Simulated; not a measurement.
Cost and result for the atomization energy of CH$_{7}$FO$_{2}$Si$_{2}$, SMILES `O[SiH2]C[SiH](O)F` (13 atoms, 12 bonds).

Cartesian coordinates in Å:
```
O 1.659 0.118 -0.870
Si 0.512 1.284 -0.550
C -1.043 0.346 -0.161
Si -0.784 -1.139 0.931
O 0.328 -2.141 0.296
F -0.307 -0.579 2.354
H 2.545 0.406 -1.091
H 0.355 2.167 -1.738
H 0.943 2.123 0.599
H -1.493 0.003 -1.099
H -1.755 1.028 0.315
H -2.007 -1.928 1.175
H 1.048 -1.687 -0.161
```

Total charge 0; spin multiplicity 1. All single points use the PBE0-D4/def2-TZVP geometry. It is one conformer, not always the lowest. Program: an electronic-structure code. All runs use 2 threads of an AMD EPYC 7R13 on a shared host and a share of an NVIDIA H100 80 GB. Times are those of one run each, without the atoms' runs, and a repeat can differ threefold. Electronic energies, without spin–orbit coupling; frozen cores. CCSD(T)/CBS adds CCSD(T) − MP2 in def2-TZVPP to the MP2 limit, and its time is that of the two runs behind it. T1 = 0.011. B3LYP takes the VWN-RPA correlation (the form of Gaussian; ORCA's B3LYP/G).

CCSD(T)/CBS is a level of theory with its own doubt, some kJ/mol a heavy atom from the limit and from the frozen cores, so smaller differences don't rank the functionals.

| level | functions | wall time | atomization (kcal/mol) | difference from CCSD(T)/CBS | per bond |
| --- | --- | --- | --- | --- | --- |
| r2SCAN-D4/def2-TZVPP (with forces) | 306 | 3.2 s | 1187.1 | -5.4 | -0.4 |
| B3LYP-D4/def2-TZVPP (with forces) | 306 | 3.5 s | 1180.4 | -12.1 | -1.0 |
| B2PLYP/def2-TZVPP | 306 | 4 s | 1171.9 | -20.6 | -1.7 |
| PBE-D4/def2-TZVPP (with forces) | 306 | 4.5 s | 1191.8 | -0.7 | -0.1 |
| PBE0-D4/def2-TZVPP | 306 | 4.8 s | 1173.2 | -19.3 | -1.6 |
| ωB97X-V/def2-TZVPP | 306 | 6 s | 1190.0 | -2.5 | -0.2 |
| ωB97M-V/def2-TZVPP (with forces) | 306 | 6 s | 1189.9 | -2.6 | -0.2 |
| MP2/def2-QZVPP | 578 | 6 s | 1203.0 | 10.5 | 0.9 |
| CCSD(T)/def2-TZVPP | 306 | 8.5 s | 1158.4 | -34.1 | -2.8 |
| CCSD(T)/CBS(def2) | – | 15 s | 1192.5 | 0.0 | 0.0 |

The D4 term adds +11.9 kcal/mol with B3LYP and +6.3 kcal/mol with PBE0; it sums over pairs of atoms, weighted by their polarisabilities, and B3LYP, whose exchange is more repulsive, gets the larger term. In def2-TZVPP, CCSD(T) changes the Hartree–Fock value by +283.9 kcal/mol (the triples alone add +15.5 kcal/mol) and MP2 changes it by +307.9 kcal/mol; breaking electron pairs costs correlation energy, which Hartree–Fock lacks. From PBE to PBE0 (25 % exact exchange), in def2-TZVPP and without D4, the atomization energy moves by −17.5 kcal/mol: exact exchange takes away binding that semilocal exchange gives to molecules.
